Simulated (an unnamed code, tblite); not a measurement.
Isomers of B4C⁺ (doublet), found by a short tight-binding search and relaxed with PBE0-D4/def2-SVP in the unnamed code.

The xTB rows come from tblite.

Run but left out: HF/def2-TZVPP, MP2/def2-TZVPP, CCSD/def2-TZVPP, CCSD(T)/def2-TZVPP (A: ⟨S²⟩ 1.38, where a pure state has 0.75).

A further structure is left out (at the level of its geometry, ⟨S²⟩ 2.20, where a pure state has 0.75); at PBE0-D4/def2-TZVP its energy lies 2.65 eV above the lowest shown.

A: At PBE-D4/def2-TZVP, r2SCAN-D4/def2-TZVP, r2SCANh-D4/def2-TZVP, PBE0-D4/def2-TZVP and others the charge 1 doublet is spin-contaminated (final ⟨S²⟩ up to 0.97, 0.75 for a pure state). B: At r2SCAN-D4/def2-TZVP, r2SCANh-D4/def2-TZVP, PBE0-D4/def2-TZVP, ωB97M-V/def2-TZVP the charge 1 doublet is spin-contaminated (final ⟨S²⟩ up to 0.92, 0.75 for a pure state).

Other spin states were run for one of them alone.

A:

```xyz
5

B     0.159    0.137   -1.553
B     0.153    0.383    1.118
B    -0.617   -1.013    1.025
B     0.574    1.007   -0.280
C    -0.269   -0.514   -0.310
```

B:

```tsv
atom	x (Å)	y (Å)	z (Å)
B1	-0.007	0.686	0.964
B2	-0.004	0.010	-0.851
B3	0.019	-0.894	0.808
B4	-0.030	1.585	-0.393
C5	0.022	-1.387	-0.528
```

Q: Estimate which lies lowest at each level, and how far above it the others are (kcal/mol).

A: 
```
               level    A     B
            GFN1-xTB  0.0  18.4
            GFN2-xTB  0.0  18.1
    PBE-D4/def2-TZVP  0.0   7.0
 r2SCAN-D4/def2-TZVP  0.0   8.7
r2SCANh-D4/def2-TZVP  0.0   9.1
   PBE0-D4/def2-TZVP  0.0   8.4
   ωB97M-V/def2-TZVP  0.0   6.9
```
Point groups (tolerance 0.1 Å): A C2v, B Cs. Lower isomers may exist.

Cost: 14 timed runs behind this (inputs of 5 atoms), on 1 to 4 threads of Arm Neoverse V2. Of these: wB97M-V/def2-TZVP single point in the unnamed code (2 runs), 5.5 to 7.5 s each on 4 threads. Each time covers all that its run computed. The hosts were shared, and the unnamed code was a development build.
